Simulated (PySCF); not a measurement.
Compound: C₄H₁₁NSi.
InChI=1S/C4H11NSi/c1-3-4-6-5-2/h2-4,6H2,1H3

Torsions of this conformer, `[CH2:1]=[N:2][SiH2:3][CH2:4][CH2:5][CH3:6]`: C1–N2–Si3–C4 120°, N2–Si3–C4–C5 162°, Si3–C4–C5–C6 61°.

The closed-shell ground state was solved at several levels (PySCF, density fitting, gas phase, non-relativistic). One conformer (not necessarily the lowest) at the PBE0-D3(BJ)/def2-SVP geometry, without solvent, vibrations or thermal averaging.

| level | basis functions | HOMO (eV) | LUMO (eV) | gap (eV) | dipole (D) |
| --- | --- | --- | --- | --- | --- |
| CAM-B3LYP/def2-SVPD | 212 | -8.44 | 0.35 | 8.79 | 1.23 |
| PBE/pcSseg-1 | 164 | -5.58 | -1.88 | 3.70 | 1.14 |

(1) Estimate the row for PBE0/pcSseg-1, a basis of 164 functions; the other rows only guide the guess.

(2) Over all these levels, which gives the widest orbital gap and which the narrowest?

(3) How far do the dipole and the HOMO energy spread over the levels?

Results:

(1) HOMO -7.00 eV, LUMO -0.75 eV, gap 6.25 eV, dipole 1.26 D.

(2) CAM-B3LYP/def2-SVPD (range-separated hybrid) has the widest, 8.79 eV, and PBE/pcSseg-1 (GGA) the narrowest, 3.70 eV. Functional and basis both differ between the two, so the spread mixes both effects.

(3) The dipole runs from 1.14 to 1.26 D (mean 1.21 D) and the HOMO from -8.44 to -5.58 eV.

Wall time of the runs with 17 atoms in the input: PBE0/pcSseg-1 NMR shielding, 30 s; PBE/pcSseg-1 NMR shielding, 39 s; TDDFT CAM-B3LYP/def2-SVPD, 3.4 min. They ran on one thread (processor not recorded). This isn't a like-for-like benchmark.
